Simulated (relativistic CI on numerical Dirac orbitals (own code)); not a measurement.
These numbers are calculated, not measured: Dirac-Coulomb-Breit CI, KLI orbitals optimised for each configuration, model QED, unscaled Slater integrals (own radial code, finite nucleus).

Configuration list (outside the closed core 1s2): 2s²2p², 2s2p³, 2p⁴, 2s²2p3s, 2p³3s, 2s²2p3p, 2p³3p, 2s²2p3d, 2p³3d, 2s2p²3s, 2s2p²3p, 2s2p²3d, 2s²2p4s, 2s²2p4p, 2s²2p4d, 2s²2p4f, 2s²3s², 2s²3s3p, 2s²3s3d, 2s²2p5s, 2s²3p², 2s²2p5p, 2s2p²4s, 2s²2p5d, 2s²2p5f, 2s²2p5g, 2s²3p3d, 2s2p²4p, 2s2p²4d, 2s2p²4f, 2s2p3s², 2s²3d², 2s2p3s3p, 2s2p3s3d, 2s2p3p², 2s2p3p3d. Levels of other configurations are missing.

At this charge energies of transitions that change n are usually good to better than 1 %, and those within a shell (Δn = 0) to a few per cent.

Outline of the computed level scheme of Th LXXXV. Lowest level of each configuration: 2s²2p² ³P0 at 0.0 eV; 2s2p³ ³P°2 at 4008.6 eV; 2p⁴ ³P2 at 8184.1 eV; 2s²2p3s ³P°0 at 16754.4 eV; 2s²2p3p ³D1 at 16875.6 eV; 2s2p²3s ⁵P1 at 17152.4 eV; 2s2p²3p ³P°1 at 17286.3 eV; 2s²2p3d ³F°2 at 18046.0 eV; 2s2p²3d ³D1 at 18447.1 eV.

Some strong electric-dipole decays among the lowest 45 levels: 2s²2p3d ³D°1 → 2s²2p² ³P0 (4.7e+15 s⁻¹); 2s2p²3d ³D3 → 2s2p³ ³P°2 (3.5e+15 s⁻¹); 2s²2p3d ³F°3 → 2s²2p² ¹D2 (3.5e+15 s⁻¹); 2s2p²3d ³D2 → 2s2p³ ¹P°1 (3.1e+15 s⁻¹); 2s²2p3d ³P°2 → 2s²2p² ³P1 (2.9e+15 s⁻¹); 2s2p²3p ³P°1 → 2s²2p² ³P0 (1.3e+15 s⁻¹); 2s2p²3p ³D°1 → 2s²2p² ³P0 (1.1e+15 s⁻¹); 2s²2p3s ³P°0 → 2s²2p² ³P1 (6.6e+14 s⁻¹).

LS names give the leading component of a level, which can be under half, so a name can repeat, a term be missing and a line seem to break the LS rules.

The run behind this took 4 s on one thread (processor not recorded).
